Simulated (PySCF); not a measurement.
Intended: FOS (SMILES O=[S]F), doublet, geometry from GFN2-xTB, SVWN5/6-31G** (PySCF).

PySCF was given this input:
```python
from pyscf import gto, scf, dft

mol = gto.M(
    atom='''
O 
S  1 1.437708
F  2 1.675725 1 107.278615
''',
    basis='6-31g**',
    spin=2,
    verbose=4,
)

mf = dft.UKS(mol)
mf.xc = 'lda,vwn'
mf.kernel()
```

Output, abridged:

```
Traceback (most recent call last):
  File "input.py", line 3, in <module>
  File "site-packages/pyscf/gto/mole.py", line 119, in M
  File "site-packages/pyscf/gto/mole.py", line 2604, in build
  File "site-packages/pyscf/gto/mole.py", line 2392, in nelec
RuntimeError: Electron number 33 and spin 2 are not consistent
Note mol.spin = 2S = Nalpha - Nbeta, not 2S+1
```

**Question.** What went wrong, and how is it mended?

**Answer.** spin was given the multiplicity 2S+1, but PySCF reads 2S. The program stops before any SCF cycle: `RuntimeError: Electron number 33 and spin 2 are not consistent`. Mend: spin=1.
```diff
     basis='6-31g**',
-    spin=2,
+    spin=1,
 )
```
The mended run converges to -570.65098 Eh.
